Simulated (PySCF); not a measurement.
**Static response to an electric field**

Compound: WCl2O2(dme), C4H10Cl2O4W (singlet state).
Geometry (PBE0-D3(BJ)/def2-SVP, Å), atoms numbered from 1 in this order:
```
atom  x, y, z in Å
W1    -1.362   -1.359    0.006
Cl2   -0.589   -1.321    2.230
Cl3   -1.328   -0.587   -2.219
O4    -3.017   -1.159    0.329
O5    -1.165   -3.014   -0.316
O6     0.950   -0.900   -0.277
C7     1.698   -1.509   -1.317
C8     1.396    0.367    0.183
C9     0.356    1.406   -0.175
O10   -0.911    0.958    0.283
C11   -1.525    1.706    1.320
H12    2.752   -1.597   -1.013
H13    1.609   -0.938   -2.254
H14    1.275   -2.510   -1.464
H15    1.517    0.292    1.275
H16    2.367    0.616   -0.271
H17    0.604    2.377    0.280
H18    0.283    1.527   -1.267
H19   -1.623    2.758    1.010
H20   -0.951    1.628    2.256
H21   -2.521    1.275    1.471
```

Level: wB97X-D/def2-SVPD (PySCF), static field, nuclei fixed, core orbitals frozen in the response. The polarisability tensor in these axes (au):

```
x   122.74  -1.16  -2.36
y    -1.16 122.79   2.39
z    -2.36   2.39 135.61
```

Question: Diagonalise the tensor; give its mean and Δα, where Δα² is half the sum of the squared differences of the eigenvalues.

Answer: Principal values 121.61, 123.03 and 136.51 au; mean 127.05 au = 18.83 Å³ = 20.95 × 10⁻⁴⁰ C²·m²/J; Δα = 14.24 au (11 % of the mean).

Question: What is the dipole moment, and where does it point?

Answer: (6.02, 6.03, 0.00) D, 8.52 D in size, pointing from the negative to the positive side. Measured along this direction, the outermost atoms are O5 and O4 at the negative end and H16 and H17 at the positive end.

Question: What would n − 1 = 2πNα be for an ideal gas of these molecules at 400 K and 1 atm, electronic part alone?

Answer: N = p/kT = 1.8347 × 10¹⁹ cm⁻³, so n − 1 = 2π × N × 18.83 × 10⁻²⁴ cm³ = 2170 × 10⁻⁶ at long wavelengths.

Question: Find the Langevin capture rate constant for NO+ (29.998 u) meeting this molecule (375.947 u), k = 2.342 × 10⁻⁹ cm³/s × √(α in Å³ / reduced mass in u).

Answer: The reduced mass is 27.78 u, so k = 1.93 × 10⁻⁹ cm³/s. The formula leaves out the permanent dipole, which adds to the capture rate.

Question: Form Σ f/ω² (atomic units) for the 10 lowest TDDFT singlets, given as eV and f, and set it beside the mean polarisability, which is this sum over all singlets: 4.79, 0.0000; 5.06, 0.0020; 5.20, 0.0001; 5.39, 0.0007; 5.67, 0.0001; 5.71, 0.0002; 5.73, 0.0312; 5.92, 0.0073; 6.01, 0.0002; 6.07, 0.0001.

Answer: They add up to 0.95 au, 0.7 % of the 127.05 au; the largest single term is 0.70 au, from the state at 5.73 eV. Terms in order: 0.00, 0.06, 0.00, 0.02, 0.00, 0.00, 0.70, 0.15, 0.00, 0.00 au. Higher excitations give the rest. The strengths listed sum to 0.042.

Isolated species at its PBE0-D3(BJ)/def2-SVP geometry, gas phase. Atoms past krypton carry effective core potentials; spin–orbit coupling is left out.

Run time: the TDDFT wB97X-D/def2-SVPD run behind this (21 atoms in its input) took 81 s (wall time) on 2 threads of AMD EPYC 9R45, with a peak memory of 2.5 GiB. The host was shared with other jobs.
